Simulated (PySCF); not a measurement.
Work out the structure from these simulated measurements.

Formula: C4H4O4S.

| Property | Result |
| --- | --- |
| 1H NMR | chemical shifts (computed TMS as zero) by class: 7.66 (1 H), 7.25 (1 H), 6.82 (1 H), 5.15 (1 H) ppm [GIAO PBE0/pcSseg-1] |
| Triplet | lowest triplet excitation (Tamm–Dancoff): 3.84 eV [TDA CAM-B3LYP/def2-SVPD] |
| Dipole | 4.54 D [CAM-B3LYP/def2-SVPD] |
| UV, first state | lowest singlet excitation: 5.94 eV (209 nm, f = 0.295) [TDDFT CAM-B3LYP/def2-SVPD] |
| Polarisability | 76.7 au [CAM-B3LYP/def2-SVPD] |
| NMR, other nuclei | isotropic shieldings of nuclei other than C and H, by class: 35 (1 O), 107 (2 O), 122 (1 O), 215 (1 S) ppm [GIAO PBE0/pcSseg-1] |
| Rotational structure | rotational constants A, B, C: 3.264, 1.082, 0.966 GHz [GFN2-xTB] |
| 13C NMR | chemical shifts (computed TMS as zero) by class: 155.4 (1 C), 151.4 (1 C), 122.2 (1 C), 118.1 (1 C) ppm [GIAO PBE0/pcSseg-1] |

Electronic properties: PySCF, gas phase, density fitting. Levels stand in brackets. Isolated species at its GFN2-xTB geometry (one conformer only). NMR values are class means; diastereotopic atoms form classes of their own.

Task: Give a SMILES that accounts for the data.

Result: Numbering: `[O:1]=[S:2](=[O:3])([OH:4])[c:5]1[cH:6][cH:7][cH:8][o:9]1`. 4 carbons fall into 4 classes; from least to most shielded: substituted aromatic carbon [C5] (155.4 ppm), aromatic CH next to a ring oxygen [C8] (151.4 ppm), aromatic CH carbon [C6] (122.2 ppm), aromatic CH carbon [C7] (118.1 ppm). Hydrogen classes from least to most shielded: 1 H on an aromatic CH next to a ring oxygen, C8 (7.66 ppm), 1 H on an aromatic CH carbon, C6 (7.25 ppm), 1 H on an aromatic CH carbon, C7 (6.82 ppm), 1 H on a hydroxyl oxygen, O4 (5.15 ppm). The other shieldings belong to: 35 ppm, furan-type oxygen [O9]; 107 ppm, sulfonyl oxygen [O1/O3]; 122 ppm, hydroxyl oxygen [O4]; 215 ppm, sulfonyl sulfur [S2]. The optimised geometry has point group C1 and is an asymmetric top. Structure: `c1c(S(=O)(O)=O)occ1`. Computed isomers that give other values at the same levels: `O=S(=O)(O)c1ccoc1` (13C chemical shifts (computed TMS as zero) by class: 150.9 (1 C), 148.3 (1 C), 136.8 (1 C), 116.4 (1 C) ppm). The assignments are read from this structure; whether some other isomer fits the data as well wasn't checked.

The values belong to the conformer `[O:1]=[S:2](=[O:3])([OH:4])[c:5]1[cH:6][cH:7][cH:8][o:9]1`: O1–S2–C5–C6 -131°, H–O4–S2–O1 -8°.

Wall-clock times with 13 atoms in the input: PBE0/pcSseg-1 NMR shielding (2 runs), 21 to 24 s each; TDDFT CAM-B3LYP/def2-SVPD, 78 s. They ran on one thread (processor not recorded). This isn't a like-for-like benchmark.
